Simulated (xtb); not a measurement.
Relaxation of CH5NSi2 (drawn as [SiH2]=[Si]1CN1). Method: GFN2-xTB as run in xtb.

```bash
xtb start.xyz --gfn 2 --chrg 0 --uhf 0 --ohess vtight --cycles 600 --iterations 500
```

```xyz
9

Si     0.112426     1.863935    -1.198002
N      0.666766    -1.543580     0.432171
C     -0.556382    -0.949602     0.978068
Si     0.040279     0.149398    -0.119088
H     -0.937100     2.880443    -1.032866
H      1.214231     2.090317    -2.145034
H      1.361274    -2.320727     0.385549
H     -0.438546    -0.669152     2.044751
H     -1.462952    -1.500958     0.654384
```

Output:

```
   -------------------------------------------------
          |                Calculation Setup                |
           -------------------------------------------------

          program call               : xtb start.xyz --gfn 2 --chrg 0 --uhf 0 --ohess vtight --cycles 600 --iterations 500
          coordinate file            : start.xyz


           -------------------------------------------------
          |                 G F N 2 - x T B                 |
           -------------------------------------------------

        Reference                      10.1021/acs.jctc.8b01176
      * Hamiltonian:
        H0-scaling (s, p, d)           1.850000    2.230000    2.230000
        zeta-weighting                 0.500000
      * Dispersion:
        s8                             2.700000
        a1                             0.520000
        a2                             5.000000
        s9                             5.000000
      * Repulsion:
        kExp                           1.500000    1.000000
        rExp                           1.000000
      * Coulomb:
        alpha                          2.000000
        third order                    shell-resolved
        anisotropic                    true
        a3                             3.000000
        a5                             4.000000
        cn-shift                       1.200000
        cn-exp                         4.000000
        max-rad                        5.000000


          ...................................................
          :                      SETUP                      :
          :.................................................:
          :  # basis functions                  33          :
          :  # atomic orbitals                  31          :
          :  # shells                           15          :
          :  # electrons                        22          :
          :  max. iterations                   500          :
          :  Hamiltonian                  GFN2-xTB          :
          :  restarted?                      false          :
          :  GBSA solvation                  false          :
          :  PC potential                    false          :
          :  electronic temp.          300.0000000     K    :
          :  accuracy                    1.0000000          :
          :  -> integral cutoff          0.2500000E+02      :
          :  -> integral neglect         0.1000000E-07      :
          :  -> SCF convergence          0.1000000E-05 Eh   :
          :  -> wf. convergence          0.1000000E-03 e    :
          :  Broyden damping             0.4000000          :
          :  net charge                          0          :
          :  unpaired electrons                  0          :
          ...................................................

 iter      E             dE          RMSdq      gap      omega  full diag
   1    -11.0106501 -0.110107E+02  0.598E+00    1.64       0.0  T
   2    -11.0208514 -0.102014E-01  0.534E+00    1.49       1.0  T
   3    -11.0251039 -0.425247E-02  0.346E+00    1.60       1.0  T
   4    -11.0141388  0.109651E-01  0.282E+00    1.44       1.0  T
   5    -11.0361011 -0.219623E-01  0.134E+00    1.51       1.0  T
   6    -11.0396919 -0.359076E-02  0.588E-01    1.50       1.0  T
   7    -11.0399400 -0.248165E-03  0.250E-01    1.52       1.0  T
   8    -11.0400326 -0.926019E-04  0.132E-01    1.52       1.0  T
   9    -11.0400438 -0.111694E-04  0.611E-02    1.52       1.0  T
  10    -11.0400500 -0.619528E-05  0.232E-02    1.52       1.4  T
  11    -11.0400504 -0.421200E-06  0.154E-02    1.52       2.2  T
  12    -11.0400510 -0.578426E-06  0.402E-03    1.52       8.3  T
  13    -11.0400510 -0.144606E-07  0.159E-03    1.52      20.9  T
  14    -11.0400510 -0.186260E-08  0.737E-04    1.52      45.2  T
  15    -11.0400510 -0.169195E-08  0.139E-04    1.52     240.2  T

   *** convergence criteria satisfied after 15 iterations ***

         #    Occupation            Energy/Eh            Energy/eV
      -------------------------------------------------------------
         1        2.0000           -0.7471751             -20.3317
       ...           ...                  ...                  ...
         5        2.0000           -0.4898478             -13.3294
         6        2.0000           -0.4828337             -13.1386
         7        2.0000           -0.4234914             -11.5238
         8        2.0000           -0.3978036             -10.8248
         9        2.0000           -0.3499041              -9.5214
        10        2.0000           -0.3303083              -8.9881
        11        2.0000           -0.2859345              -7.7807 (HOMO)
        12                         -0.2301982              -6.2640 (LUMO)
        13                         -0.2067410              -5.6257
        14                         -0.2008143              -5.4644
        15                         -0.1541523              -4.1947
[...]
     3   6 C    3.929 --     2 N    1.054     8 H    0.997     9 H    0.983
                             4 Si   0.768     1 Si   0.126
     4  14 Si   3.165 --     1 Si   1.357     2 N    0.972     3 C    0.768
     5   1 H    0.973 --     1 Si   0.941
     6   1 H    0.997 --     1 Si   0.906
     7   1 H    0.990 --     2 N    0.980
     8   1 H    0.999 --     3 C    0.997
     9   1 H    1.000 --     3 C    0.983
 ---------------------------------------------------------------------------

Topologies differ in total number of bonds
Writing topology from bond orders to xtbtopo.mol

molecular dipole:
                 x           y           z       tot (Debye)
 q only:       -0.114       1.038      -0.178
   full:       -0.037       0.638      -0.382       1.892
molecular quadrupole (traceless):
                xx          xy          yy          xz          yz          zz
 q only:        0.903       1.005      -3.694      -0.723       1.771       2.791
  q+dip:       -2.083       1.832      -1.922      -1.229      -2.495       4.005
   full:       -0.429       2.718      -0.164       1.751      -2.036       0.592

           -------------------------------------------------
          |                Geometry Summary                 |
           -------------------------------------------------

      molecular mass/u    :       87.2281403
Molecule has no symmetry elements
It seems to be the C1 point group
   center of mass at/Å    :        0.0512563       0.3778451       0.1156979
  moments of inertia/u·Å² :        0.4563050E+02   0.1873052E+03   0.1978922E+03
rotational constants/cm⁻¹ :        0.3694379E+00   0.9000087E-01   0.8518594E-01

 * 8 selected distances

     #   Z          #   Z                                           value/Å
     2   7 N        3   6 C                                       1.4450704
     1  14 Si       4  14 Si                                      2.2425338 (max)
     2   7 N        4  14 Si                                      1.7923692
     1  14 Si       5   1 H                                       1.4776330
     1  14 Si       6   1 H                                       1.5014193
     2   7 N        7   1 H                                       1.0090134 (min)
     3   6 C        8   1 H                                       1.0840909
     3   6 C        9   1 H                                       1.0842352

 * 6 distinct bonds (by element types)

   Z      Z             #   av. dist./Å        max./Å        min./Å
   1 H    6 C           2     1.0841630     1.0842352     1.0840909
   1 H    7 N           1     1.0090134     1.0090134     1.0090134
   6 C    7 N           1     1.4450704     1.4450704     1.4450704
   1 H   14 Si          2     1.4895262     1.5014193     1.4776330
   7 N   14 Si          1     1.7923692     1.7923692     1.7923692
  14 Si  14 Si          1     2.2425338     2.2425338     2.2425338

           -------------------------------------------------
          |               Frequency Printout                |
           -------------------------------------------------
 projected vibrational frequencies (cm⁻¹)
eigval :       -0.00    -0.00    -0.00     0.00     0.00     0.00
eigval :      106.84   162.62   191.08   404.61   484.54   536.09
eigval :      581.37   633.91   715.56   748.06   973.51   981.96
eigval :     1005.89  1118.24  1233.65  1466.79  1934.80  2135.76
eigval :     2990.56  3004.48  3430.49
 reduced masses (amu)
   1: 17.56   2: 21.74   3: 23.56   4: 25.35   5: 17.07   6: 14.05   7: 10.83   8: 17.56
   9:  3.13  10:  6.39  11:  5.14  12: 21.22  13: 13.76  14: 16.11  15:  5.88  16:  6.63
  17:  4.05  18:  2.28  19:  3.31  20: 11.23  21:  3.52  22:  2.18  23:  1.94  24:  1.78
  25:  1.92  26:  1.59  27:  1.88
 IR intensities (km·mol⁻¹)
   1:  0.18   2:  0.14   3:  0.44   4:  0.29   5:  0.30   6:  0.34   7:  2.22   8:  4.37
   9:  9.88  10:  7.95  11: 13.20  12: 17.54  13: 60.14  14:  7.41  15: 20.06  16: 28.68
  17: 71.03  18:391.93  19: 98.87  20: 54.42  21: 16.33  22:  8.66  23:623.61  24:346.17
  25: 50.94  26: 84.41  27: 15.38
 Raman intensities (Ä⁴*amu⁻¹)
   1:  0.00   2:  0.00   3:  0.00   4:  0.00   5:  0.00   6:  0.00   7:  0.00   8:  0.00
   9:  0.00  10:  0.00  11:  0.00  12:  0.00  13:  0.00  14:  0.00  15:  0.00  16:  0.00
  17:  0.00  18:  0.00  19:  0.00  20:  0.00  21:  0.00  22:  0.00  23:  0.00  24:  0.00
  25:  0.00  26:  0.00  27:  0.00
 output can be read by thermo (or use thermo option).
 writing <g98.out> molden fake output.
 recommended (thermochemical) frequency scaling factor: 1.0
           -------------------------------------------------
          |             Thermodynamic Functions             |
           -------------------------------------------------

c1  symmetry found (for desy threshold:  0.10E+00) used in thermo

          ...................................................
          :                      SETUP                      :
          :.................................................:
          :  # frequencies                          21      :
          :  # imaginary freq.                       0      :
          :  linear?                             false      :
          :  only rotor calc.                    false      :
          :  symmetry                               c1      :
          :  rotational number                       1      :
          :  scaling factor                  1.0000000      :
          :  rotor cutoff                   50.0000000 cm⁻¹ :
          :  imag. cutoff                  -20.0000000 cm⁻¹ :
          :.................................................:

    mode    ω/cm⁻¹     T·S(HO)/kcal·mol⁻¹    T·S(FR)/kcal·mol⁻¹   T·S(vib)
   ------------------------------------------------------------------------
       1    106.84    -0.99150 ( 95.42%)    -0.83128 (  4.58%)    -0.98417
       2    162.62    -0.75107 ( 99.11%)    -0.70695 (  0.89%)    -0.75068
       3    191.08    -0.66110 ( 99.53%)    -0.65921 (  0.47%)    -0.66110
   ------------------------------------------------------------------------

   temp. (K)  partition function   enthalpy   heat capacity  entropy
                                   cal/mol     cal/K/mol   cal/K/mol   J/K/mol
 298.15  VIB   13.0                 2091.271     14.847     12.080
         ROT  0.993E+05              888.752      2.981     25.847
         INT  0.129E+07             2980.024     17.828     37.927
         TR   0.788E+27             1481.254      4.968     39.293
         TOT                        4461.2775    22.7960    77.2200   323.0887

       T/K    H(0)-H(T)+PV         H(T)/Eh          T*S/Eh         G(T)/Eh
   ------------------------------------------------------------------------
    298.15    0.710950E-02    0.637010E-01    0.366897E-01    0.270113E-01
   ------------------------------------------------------------------------

         :::::::::::::::::::::::::::::::::::::::::::::::::::::
         ::                  THERMODYNAMIC                  ::
         :::::::::::::::::::::::::::::::::::::::::::::::::::::
         :: total free energy         -10.937774782291 Eh   ::
         ::.................................................::
         :: total energy              -10.964786033865 Eh   ::
         :: zero point energy           0.056591489946 Eh   ::
         :: G(RRHO) w/o ZPVE           -0.029580238372 Eh   ::
         :: G(RRHO) contrib.            0.027011251574 Eh   ::
         :::::::::::::::::::::::::::::::::::::::::::::::::::::

optimized geometry written to: xtbopt.xyz


           -------------------------------------------------
          | TOTAL ENERGY              -10.964786033865 Eh   |
          | TOTAL ENTHALPY            -10.901085045735 Eh   |
          | TOTAL FREE ENERGY         -10.937774782291 Eh   |
          | GRADIENT NORM               0.000752585995 Eh/α |
          | HOMO-LUMO GAP               1.345072115157 eV   |
           -------------------------------------------------
```

xtb reports convergence, but the final gradient norm is 0.00075 Eh/bohr, above what vtight asks for, though within xtb's default tolerance. With no imaginary frequencies, the structure is a minimum converged less tightly than requested.
